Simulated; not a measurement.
Program: an electronic-structure code.

Input:

```yaml
crystal:
  periodic: [false, false, false]
  atoms:
    - { symbol: Mg, position_ang: [-0.2501, 0.1845, -0.3198] }
    - { symbol: C, position_ang: [0.6209, -1.1175, 1.6633] }
    - { symbol: C, position_ang: [-0.6747, 0.0413, -2.3542] }
    - { symbol: H, position_ang: [0.0145, 1.7908, 0.9119] }
    - { symbol: F, position_ang: [-1.1682, 1.9421, 0.9392] }
    - { symbol: H, position_ang: [0.8714, 0.149, 1.1598] }
    - { symbol: F, position_ang: [1.0688, 1.2596, 0.687] }
    - { symbol: H, position_ang: [0.9186, -1.9344, 1.0043] }
    - { symbol: H, position_ang: [-0.4071, -1.2721, 1.9978] }
    - { symbol: H, position_ang: [1.2621, -1.151, 2.5393] }
    - { symbol: H, position_ang: [0.0232, -0.5997, -2.8844] }
    - { symbol: H, position_ang: [-0.6031, 1.0351, -2.7895] }
    - { symbol: H, position_ang: [-1.6763, -0.3277, -2.5548] }
basis:
  gaussian: { orbitals: cc-pVDZ }
hamiltonian:
  xc: pbe
neb:
  order_check: false
  images: 7
  f_tol: 0.05
  max_iterations: 8
  final_atoms:
    - { symbol: H, position_ang: [-1.6763, -0.3277, -2.5548] }
    - { symbol: H, position_ang: [-0.6031, 1.0351, -2.7895] }
    - { symbol: H, position_ang: [0.0232, -0.5997, -2.8844] }
    - { symbol: H, position_ang: [1.2621, -1.151, 2.5393] }
    - { symbol: H, position_ang: [-0.4071, -1.2721, 1.9978] }
    - { symbol: H, position_ang: [0.9186, -1.9344, 1.0043] }
    - { symbol: F, position_ang: [1.0688, 1.2596, 0.687] }
    - { symbol: H, position_ang: [0.8714, 0.149, 1.1598] }
    - { symbol: F, position_ang: [-1.1682, 1.9421, 0.9392] }
    - { symbol: H, position_ang: [0.0145, 1.7908, 0.9119] }
    - { symbol: C, position_ang: [-0.6747, 0.0413, -2.3542] }
    - { symbol: C, position_ang: [0.6209, -1.1175, 1.6633] }
    - { symbol: Mg, position_ang: [-0.2501, 0.1845, -0.3198] }
  initial_path: idpp
```

Launched with:

```bash
$ dft run input.yaml --threads 2 --pin off --max-ram 3072MiB --backend cpu --events-out ev --progress --plain --runs-dir out
```

**Question.** What does the program answer?

**Answer.** The program refused the input.

```
Error: 8 input errors — fix all and re-run
  1. invalid value for `neb.final_atoms`: atom 0 is H but atom 0 of crystal.atoms is Mg — the final endpoint must list the same atoms in the same order
  2. invalid value for `neb.final_atoms`: atom 1 is H but atom 1 of crystal.atoms is C — the final endpoint must list the same atoms in the same order
  3. invalid value for `neb.final_atoms`: atom 2 is H but atom 2 of crystal.atoms is C — the final endpoint must list the same atoms in the same order
  4. invalid value for `neb.final_atoms`: atom 4 is H but atom 4 of crystal.atoms is F — the final endpoint must list the same atoms in the same order
  5. invalid value for `neb.final_atoms`: atom 8 is F but atom 8 of crystal.atoms is H — the final endpoint must list the same atoms in the same order
  6. invalid value for `neb.final_atoms`: atom 10 is C but atom 10 of crystal.atoms is H — the final endpoint must list the same atoms in the same order
  7. invalid value for `neb.final_atoms`: atom 11 is C but atom 11 of crystal.atoms is H — the final endpoint must list the same atoms in the same order
  8. invalid value for `neb.final_atoms`: atom 12 is Mg but atom 12 of crystal.atoms is H — the final endpoint must list the same atoms in the same order
```

The PBE/cc-pVDZ path search behind this (13 atoms in its input) lasted 0.03 s of wall time on 2 threads of Arm Neoverse V1. The host was shared with other jobs. The program was a development build.
